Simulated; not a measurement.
Input (PBE0/def2-TZVP):

Input:
```yaml
crystal:
  periodic: [false, false, false]
  atoms:
    - {symbol: Hf, position_ang: [0.28608069, 0.20739972, -0.15815526]}
    - {symbol: O, position_ang: [-0.86987354, 1.27221407, -0.92475992]}
    - {symbol: Cl, position_ang: [-0.80228361, -1.47708780, 1.10501517]}
basis:
  gaussian:
    orbitals: def2-TZVP
hamiltonian:
  xc: {name: PBE0}
magnetization: {spin_polarized: true, initial_magnetization: 1}
```

End of the output:

```
integrals: 0.04 GiB planned
812 factors; their error is unknown
mean field: 0.43 GiB planned
mean field evaluation 1: about -15861.1154 eV, gradient 5.5e1 eV
mean field evaluation 2: about -15650.5188 eV, gradient 1.7e2 eV
mean field evaluation 4: about -15872.6163 eV, gradient 8.0e0 eV
mean field evaluation 8: about -15872.8891 eV, gradient 8.1e-2 eV
mean field evaluation 16: about -15872.9392 eV, gradient 4.1e-4 eV
mean field -15872.93924704 eV, -583.3197582641 hartree, gradient 2.3e-5 eV, S^2 0.753249; 3 other end points of the search recorded, 0 dependent functions left out
reference -15872.93928463 eV, -583.3197596454 hartree; 19, 18 occupied and 89, 90 virtual orbitals, 812 factors
Total energy: -15872.93928463 eV, -583.3197596454 hartree
```
